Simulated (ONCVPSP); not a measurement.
## Cutoff test, Np (Z = 93), ONCV

- Element: Np (Z = 93)
- Generator: ONCVPSP 4.0.1
- Type: optimised norm-conserving Vanderbilt (ONCV)
- Functional: PBE
- Relativity: scalar-relativistic
- Frozen core: [Xe] 4f14 5d10
- Valence charge: 15
- Reference configuration: 5f4 6s2 6p6 6d1 7s2
- Partial waves: 6s+7s: rc 2.60 bohr, ncon 4, nbas 8, qcut 5.3 1/bohr, 3 projectors, debl 3 Ha; 6p: rc 3.05 bohr, ncon 4, nbas 7, qcut 5.2 1/bohr, 2 projectors, debl 3.5 Ha; 6d: rc 3.10 bohr, ncon 5, nbas 10, qcut 3.5 1/bohr, 2 projectors, debl 1.9 Ha; 5f: rc 1.70 bohr, ncon 4, nbas 9, qcut 10.2 1/bohr, 2 projectors, debl 0.8 Ha
- Local potential: polynomial inside 1.35 bohr (lpopt 5, dvloc0 3 Ha)
- Core correction: none

For each optimised wave give the share of its norm inside rc, the residual kinetic energy above qcut (Ha) and the cutoffs (Ha) for errors of 10, 1, 0.1 and 0.01 mHa per electron.

```tsv
wave	norm inside rc	residual KE	10 mHa	1 mHa	0.1 mHa	0.01 mHa
6s	0.984	1.4e-07	5.6	8.4	10.3	11.7
7s	0.129	6.2e-07	3.6	8.3	10.5	12.3
s projector 3	0.157	1.7e-04	9.0	11.8	16.0	36.8
6p	0.966	2.0e-08	4.0	5.2	6.3	7.2
p projector 2	0.129	5.0e-06	5.0	8.0	11.2	13.6
6d	0.546	5.7e-05	3.5	4.8	5.8	10.0
d projector 2	0.179	1.0e-03	4.6	6.1	9.3	16.8
5f	0.746	1.3e-06	33.6	39.9	44.8	48.4
f projector 2	0.086	6.4e-07	29.5	37.0	43.0	47.3
```

The occupied waves need 40 Ha and 45 Ha for 1 and 0.1 mHa. Note: no bound ghost flagged; GHOST(+) flagged for s at 56.9 eV, p at 94.4 eV. 1 of 4 tests not solved or not reliable.

Timing: the ONCVPSP run behind this took 5 s of wall time on one thread (processor not recorded).
